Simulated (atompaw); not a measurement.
Pseudopotential generation for S: PAW (atompaw), PBE, scalar-relativistic.

- Element: S
- Generator: atompaw 4.2.0.5
- Type: PAW
- Functional: PBE
- Relativity: scalar-relativistic
- Frozen core: [Ne]
- Valence charge: 6
- Reference configuration: 3s2 3p3.5 (charge +0.5)
- Partial waves: 3s (bound): rc 1.95 bohr; 3s channel at 0.6 Ry: rc 1.05 bohr; 3p (bound): rc 1.90 bohr; 3p channel at -0.55 Ry: rc 1.95 bohr; 3d channel at 0.45 Ry: rc 1.95 bohr; 3d channel at 1.6 Ry: rc 1.95 bohr
- Local potential: ultrasoft scheme with l = 3 at 0 Ry, radius 1.60 bohr
- Core correction: smooth core density matched at 1.70 bohr
- Augmentation charge: besselshape compensation charge, radius 1.90 bohr; PAW radius 1.95 bohr; waves and projectors: modrrkj vanderbiltortho

**Question.** Does this generation succeed?

**Answer.** No. atompaw 4.2.0.5 stopped with "atompaw: The overlap operator has at least one negative eigenvalue!": the overlap operator built from these waves and projectors is not positive definite.

Cost: the atompaw run behind this lasted 0.61 s of wall time on one thread (processor not recorded).
